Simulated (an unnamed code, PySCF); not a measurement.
CH$_{7}$AlGeO$_{2}$ (SMILES [OH][Al]([OH])[CH2][GeH3]), singlet, at a GFN2-xTB geometry (such geometries of metal compounds can be far from the true shape). Base run: CASSCF(6,4)/STO-3G (PySCF).

The PySCF input:
```python
from pyscf import gto, scf, mcscf
import numpy

mol = gto.M(
    atom='''
Ge    1.394340   -0.837733    0.216156
C    -0.125589   -0.575140   -0.989767
Al   -1.332132    0.804095   -0.200937
O    -0.998773    2.371976   -0.561014
O    -2.479247    0.271282    0.847523
H     2.355902   -1.871669   -0.315187
H     0.978917   -1.310306    1.574371
H     2.192729    0.412012    0.419539
H     0.251450   -0.261868   -1.964375
H    -0.641125   -1.528373   -1.115170
H    -0.761454    3.268647   -0.741140
H    -3.099902   -0.049456    1.483683
''',
    basis='sto-3g',
    charge=0,
    spin=0,
    verbose=4,
)

mf = scf.RHF(mol)
mf.kernel()
mc = mcscf.CASSCF(mf, 4, 6)
mc.fix_spin_(ss=0.0)
mc.kernel()
occ = numpy.linalg.eigvalsh(mc.fcisolver.make_rdm1(mc.ci, mc.ncas, mc.nelecas))[::-1]
ss = mc.fcisolver.spin_square(mc.ci, mc.ncas, mc.nelecas)[0]
print('natural occupations', occ.round(4), ' <S^2>', round(ss, 4))
```

Programs used: unnamed code, PySCF; a row that names a program was run with it.

Variants of this job, named by their change:

```tsv
change	ΔE vs base (kcal/mol)	natural occupations	<S^2> of the state
base	0.000	2.00 2.00 1.98 0.02	0.00
start = MP2 natural orbitals	0.000	2.00 2.00 1.98 0.02	0.00
active space = 6 electrons, 8 orbitals	-17.60	1.99 1.98 1.98 0.02 0.02 0.01 0.00 0.00	0.00
orbitals = fixed (CASCI); correction = SC-NEVPT2	-107.9	2.00 2.00 2.00 0.00	0.00
conv_tol = 1e-5	0.301	2.00 2.00 1.98 0.02	0.00
active space = 8 electrons, 6 orbitals	-11.88	2.00 2.00 1.98 1.98 0.02 0.02	0.00
active space = 10 electrons, 8 orbitals	-23.87	2.00 2.00 1.98 1.98 1.97 0.03 0.02 0.02	0.00
correction = SC-NEVPT2	-108.6	2.00 2.00 1.98 0.02	0.00
active space = 8 electrons, 8 orbitals	-36.48	1.98 1.98 1.97 1.97 0.03 0.02 0.02 0.02	0.00
code = unnamed	0.012	-	-
state_average = 2 states	14.50	-	-
```

Active orbitals are taken around the Fermi level unless the row says otherwise; CASSCF can end in different local minima, and two programs can end on different orbitals. State-averaged rows give the lowest state.
